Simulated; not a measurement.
The numbers below are computed, except where a source is named.
Q: Ionisation of Rn, [Rn], to Rn+, [Hg] 6p5, under several functionals. Non-relativistic Kohn-Sham, spin-unpolarised, spherical densities, point nucleus; a radial shooting solver on a logarithmic mesh with Libxc functionals. The NIST Atomic Spectra Database gives 10.749 eV (measured). Rank these functionals by the error of their Delta-SCF ionisation energy: exchange-only r2SCAN; LDA (Slater exchange, Perdew-Zunger correlation); BP86; Wu-Cohen GGA; RPBE; exchange-only B88; LDA (Slater exchange, Perdew-Wang correlation); BLYP; AM05.

A: From best to worst: exchange-only B88 10.807 eV (+0.058); exchange-only r2SCAN 11.266 eV (+0.518); BLYP 11.591 eV (+0.843); RPBE 11.761 eV (+1.012); AM05 11.780 eV (+1.031); Wu-Cohen GGA 11.817 eV (+1.068); BP86 11.899 eV (+1.151); LDA (Slater exchange, Perdew-Wang correlation) 11.953 eV (+1.205); LDA (Slater exchange, Perdew-Zunger correlation) 11.958 eV (+1.210). Relativity is left out here, which matters for elements this heavy. Spin polarisation and multiplet splitting are left out, so open shells lie too high by an amount that depends on their filling.

Beside tabulated values, note that spin-unpolarised runs miss the spin-polarisation part of the exchange energy of open shells.

Timing: 18 timed runs behind this took 0.12 to 0.2 s of wall time each (median 0.15 s), on one thread (processor not recorded).
